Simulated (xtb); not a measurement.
xtb input (GFN2-xTB):

```bash
xtb mol.xyz --gfn 2 --ohess tight --chrg -1 --uhf 0
```
mol.xyz:
```
14

C     -1.42821860    -0.35393790    -1.09161868
Si     0.02053157    -0.11422032     0.19450208
C      1.51973076    -0.34895374    -0.91166443
N     -0.01593550    -0.81631610     1.67068704
N     -0.10625525     1.66431546     0.42274866
H     -1.38193846    -1.43264628    -1.46941320
H     -2.35899396    -0.24364896    -0.57389762
H     -1.43023644     0.30336461    -1.92913679
H      1.67820092    -1.42642888    -1.24165804
H      2.48320635    -0.07201075    -0.38595391
H      1.46562771     0.20688480    -1.86797024
H      0.39477603    -1.75408810     1.74059997
H     -0.89308010     2.15383220     0.04467355
H     -0.02504061     1.88288453     1.40439884
```

Output:

```
           -------------------------------------------------
          |                Calculation Setup                |
           -------------------------------------------------

           -------------------------------------------------
          |                 G F N 2 - x T B                 |
           -------------------------------------------------

        Reference                      10.1021/acs.jctc.8b01176
      * Hamiltonian:
        H0-scaling (s, p, d)           1.850000    2.230000    2.230000
        zeta-weighting                 0.500000
      * Dispersion:
        s8                             2.700000
        a1                             0.520000
        a2                             5.000000
        s9                             5.000000
      * Repulsion:
        kExp                           1.500000    1.000000
        rExp                           1.000000
      * Coulomb:
        alpha                          2.000000
        third order                    shell-resolved
        anisotropic                    true
        a3                             3.000000
        a5                             4.000000
        cn-shift                       1.200000
        cn-exp                         4.000000
        max-rad                        5.000000

          ...................................................
          :                      SETUP                      :
          :.................................................:
          :  # basis functions                  35          :
          :  # atomic orbitals                  34          :
          :  # shells                           20          :
          :  # electrons                        32          :
          :  max. iterations                   250          :
          :  Hamiltonian                  GFN2-xTB          :
          :  restarted?                      false          :
          :  GBSA solvation                  false          :
          :  PC potential                    false          :
          :  electronic temp.          300.0000000     K    :
          :  accuracy                    1.0000000          :
          :  -> integral cutoff          0.2500000E+02      :
          :  -> integral neglect         0.1000000E-07      :
          :  -> SCF convergence          0.1000000E-05 Eh   :
          :  -> wf. convergence          0.1000000E-03 e    :
          :  Broyden damping             0.4000000          :
          :  net charge                         -1          :
          :  unpaired electrons                  0          :
          ...................................................

 iter      E             dE          RMSdq      gap      omega  full diag
   1    -16.7751016 -0.167751E+02  0.525E+00    6.39       0.0  T
   2    -16.8139325 -0.388309E-01  0.519E+00    5.39       1.0  T
   3    -16.8190059 -0.507340E-02  0.394E+00    5.74       1.0  T
   4    -16.7977281  0.212778E-01  0.203E+00    5.42       1.0  T
   5    -16.8206494 -0.229213E-01  0.658E-01    5.96       1.0  T
   6    -16.8206875 -0.380550E-04  0.242E-01    6.00       1.0  T
[...]
   7 N   14 Si          2     1.7190023     1.7824035     1.6556012

           -------------------------------------------------
          |               Frequency Printout                |
           -------------------------------------------------
 projected vibrational frequencies (cm⁻¹)
eigval :       -0.00    -0.00    -0.00     0.00     0.00     0.00
eigval :       87.76   104.75   151.71   183.22   192.08   237.69
eigval :      265.24   271.35   321.30   611.38   649.67   702.95
eigval :      753.68   777.70   779.16   796.25   822.33   900.69
eigval :      927.55  1145.37  1364.76  1367.17  1531.91  1535.52
eigval :     1545.84  1551.78  1604.88  2972.20  2979.81  2986.57
eigval :     2992.76  2998.71  3001.48  3336.94  3429.31  3446.60
 reduced masses (amu)
   1: 13.53   2: 15.01   3: 14.71   4: 13.35   5: 11.87   6: 11.85   7:  1.18   8:  1.29
   9:  4.00  10:  9.36  11:  6.84  12: 12.80  13: 14.51  14: 13.58  15:  2.95  16: 11.66
  17: 14.32  18: 12.94  19:  3.10  20:  3.66  21:  3.86  22:  4.44  23:  6.78  24:  4.47
  25:  5.76  26: 18.95  27:  3.14  28:  3.14  29:  1.65  30:  1.64  31:  1.65  32:  1.65
  33:  2.09  34:  1.89  35:  1.89  36:  1.96  37:  1.91  38:  1.31  39:  1.34  40:  1.89
Molecule has the following symmetry elements: (sigma)
It seems to be the Cs point group
  41:  1.55  42:  2.07
 IR intensities (km·mol⁻¹)
   1:  6.45   2:  9.98   3:  8.47   4:  5.91   5:  2.73   6:  2.69   7:  0.14   8:  0.01
   9:  7.27  10:  1.49  11:  7.98  12:  1.92  13: 73.54  14: 38.39  15: 28.52  16: 16.27
  17: 82.57  18: 86.54  19:  1.76  20: 18.51  21: 44.45  22:239.38  23: 59.78  24:138.84
  25:236.52  26:358.95  27:  0.00  28:  0.15  29:  3.12  30:  6.04  31:  1.03  32: 12.05
  33: 14.50  34: 19.65  35:294.88  36: 82.62  37:174.70  38: 99.24  39: 68.21  40:121.24
  41: 35.58  42: 65.93
 Raman intensities (Ä⁴*amu⁻¹)
   1:  0.00   2:  0.00   3:  0.00   4:  0.00   5:  0.00   6:  0.00   7:  0.00   8:  0.00
   9:  0.00  10:  0.00  11:  0.00  12:  0.00  13:  0.00  14:  0.00  15:  0.00  16:  0.00
  17:  0.00  18:  0.00  19:  0.00  20:  0.00  21:  0.00  22:  0.00  23:  0.00  24:  0.00
  25:  0.00  26:  0.00  27:  0.00  28:  0.00  29:  0.00  30:  0.00  31:  0.00  32:  0.00
  33:  0.00  34:  0.00  35:  0.00  36:  0.00  37:  0.00  38:  0.00  39:  0.00  40:  0.00
  41:  0.00  42:  0.00
 output can be read by thermo (or use thermo option).
 writing <g98.out> molden fake output.
 recommended (thermochemical) frequency scaling factor: 1.0
           -------------------------------------------------
          |             Thermodynamic Functions             |
           -------------------------------------------------

cs  symmetry found (for desy threshold:  0.10E+00) used in thermo

          ...................................................
          :                      SETUP                      :
          :.................................................:
          :  # frequencies                          36      :
          :  # imaginary freq.                       0      :
          :  linear?                             false      :
          :  only rotor calc.                    false      :
          :  symmetry                               cs      :
          :  rotational number                       1      :
          :  scaling factor                  1.0000000      :
          :  rotor cutoff                   50.0000000 cm⁻¹ :
          :  imag. cutoff                  -20.0000000 cm⁻¹ :
          :.................................................:

    mode    ω/cm⁻¹     T·S(HO)/kcal·mol⁻¹    T·S(FR)/kcal·mol⁻¹   T·S(vib)
   ------------------------------------------------------------------------
       1     87.76    -1.10597 ( 90.47%)    -0.88952 (  9.53%)    -1.08534
       2    104.75    -1.00294 ( 95.07%)    -0.83714 (  4.93%)    -0.99476
       3    151.71    -0.79028 ( 98.83%)    -0.72751 (  1.17%)    -0.78955
       4    183.22    -0.68437 ( 99.45%)    -0.67166 (  0.55%)    -0.68430
       5    192.08    -0.65820 ( 99.54%)    -0.65766 (  0.46%)    -0.65820
       6    237.69    -0.54267 ( 99.80%)    -0.59459 (  0.20%)    -0.54277
       7    265.24    -0.48510 ( 99.87%)    -0.56211 (  0.13%)    -0.48520
       8    271.35    -0.47335 ( 99.88%)    -0.55537 (  0.12%)    -0.47344
   ------------------------------------------------------------------------

   temp. (K)  partition function   enthalpy   heat capacity  entropy
                                   cal/mol     cal/K/mol   cal/K/mol   J/K/mol
 298.15  VIB   185.                 3815.495     24.126     23.077
         ROT  0.141E+06              888.752      2.981     26.546
         INT  0.262E+08             4704.248     27.107     49.623
         TR   0.815E+27             1481.254      4.968     39.359
         TOT                        6185.5017    32.0752    88.9824   372.3023

       T/K    H(0)-H(T)+PV         H(T)/Eh          T*S/Eh         G(T)/Eh
   ------------------------------------------------------------------------
    298.15    0.985722E-02    0.122235E+00    0.422784E-01    0.799564E-01
   ------------------------------------------------------------------------

         :::::::::::::::::::::::::::::::::::::::::::::::::::::
         ::                  THERMODYNAMIC                  ::
         :::::::::::::::::::::::::::::::::::::::::::::::::::::
         :: total free energy         -16.542287819226 Eh   ::
Note: The following floating-point exceptions are signalling: IEEE_UNDERFLOW_FLAG IEEE_DENORMAL
normal termination of xtb
         ::.................................................::
         :: total energy              -16.622244264153 Eh   ::
         :: zero point energy           0.112377617728 Eh   ::
         :: G(RRHO) w/o ZPVE           -0.032421172802 Eh   ::
         :: G(RRHO) contrib.            0.079956444927 Eh   ::
         :::::::::::::::::::::::::::::::::::::::::::::::::::::

optimized geometry written to: xtbopt.xyz

           -------------------------------------------------
          | TOTAL ENERGY              -16.622244264153 Eh   |
          | TOTAL ENTHALPY            -16.500009421947 Eh   |
          | TOTAL FREE ENERGY         -16.542287819226 Eh   |
          | GRADIENT NORM               0.000747179129 Eh/α |
          | HOMO-LUMO GAP               6.184178018220 eV   |
           -------------------------------------------------

------------------------------------------------------------------------
------------------------------------------------------------------------
 total:
 SCF:
 ANC optimizer:
 analytical hessian:
```

It need not be the lowest isomer of its formula. Whether it binds its extra electron was not tested at this geometry.
